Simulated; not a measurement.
## One reagent, a row of partners

Four-centre ligand exchange: H₂S meets different compounds of B. Each row is one chosen step, not always the lowest open to these reactants.

Gas-phase electronic energies, without zero-point energy, by CCSD(T) at an estimated basis limit (MP2 extrapolated from triple and quadruple zeta, plus CCSD(T) − MP2 in triple zeta); the program, def2-TZVPP and QZVPP, frozen cores, on PBE0-D4/def2-TZVP structures. Extrapolation: Hartree–Fock as exp(−7.88 √X), correlation as X^−2.97. All energies, in eV, count from the separated reactants, without counterpoise correction; the start and end structures are the complexes reached by relaxing down from the saddle, and deeper ones may exist. Brackets give SMILES, or, where every atom is bracketed, only which atoms are joined. Steps whose reference was doubtful or whose search ended elsewhere are left out.

| reactants | products | broken | formed | start structure | saddle | end structure | saddle by PBE-D4/TZ |
| --- | --- | --- | --- | --- | --- | --- | --- |
| CH₃BF₂ ([CH3][B]([F])[F]) + H₂S | BHSF₂ ([F][B]([F])[SH]) + CH₄ | B–C, H–S | B–S, C–H | -0.125 | ? | -0.572 | 1.187 |
| BNH₄ ([BH2][NH2]) + H₂S | BH₃S ([BH2][SH]) + NH₃, still joined by a dative B–N bond | B–N, H–S | B–S, H–N | -0.119 | 0.957 | -0.421 | 0.562 |
| BNH₂F₂ ([NH2][B]([F])[F]) + H₂S | BHSF₂ ([F][B]([F])[SH]) + NH₃, still joined by a dative B–N bond | B–N, H–S | B–S, H–N | -0.142 | 1.127 | -0.186 | 0.698 |
| BH₂F ([BH2][F]) + H₂S | BH₃S ([BH2][SH]) + HF | B–F, H–S | B–S, F–H | -0.144 | 0.934 | 0.294 | 0.467 |
| BH₃O₃ ([OH][B]([OH])[OH]) + H₂S | BH₃SO₂ ([OH][B]([OH])[SH]) + H₂O | B–O, H–S | B–S, H–O | -0.134 | 1.439 | 0.361 | 1.019 |
| BHOF₂ ([OH][B]([F])[F]) + H₂S | BHSF₂ ([F][B]([F])[SH]) + H₂O, still joined by a dative B–O bond | B–O, H–S | B–S, H–O | -0.119 | 1.235 | 0.535 | 0.800 |

Task: Fit a straight line of the saddle against the PBE-D4 saddle to the 5 complete rows, and use it to predict the missing value.

Result: Means: x̄ = 0.709, ȳ = 1.138. Σ(x − x̄)(y − ȳ) = 0.1782 and Σ(x − x̄)² = 0.1847, so the slope is 0.965 (correlation 0.99). For x = 1.187: y = 1.138 + 0.965 × (1.187 − (0.709)) = 1.599 eV. The calculation gives 1.684 eV, so the line misses by 0.085 eV (this x lies outside the fitted range).

Above its own start structure that saddle lies 1.808 eV.

Task: How do the PBE-D4 saddles lie against the coupled-cluster estimate?

Result: All lower, by 0.395 to 0.497 eV.

No T1 diagnostic of these runs exceeds 0.014.

For scale, one of the runs: CCSD(T)/def2-TZVPP, 236 basis functions, launched by `dft run in.yaml --threads 4 --pin off --events-out ev --progress --plain --max-ram 9574MiB`. Hardware: 4 CPU threads of an Arm Neoverse N1, shared host. Wall time 3.5 min; peak host memory 4.6 GiB.
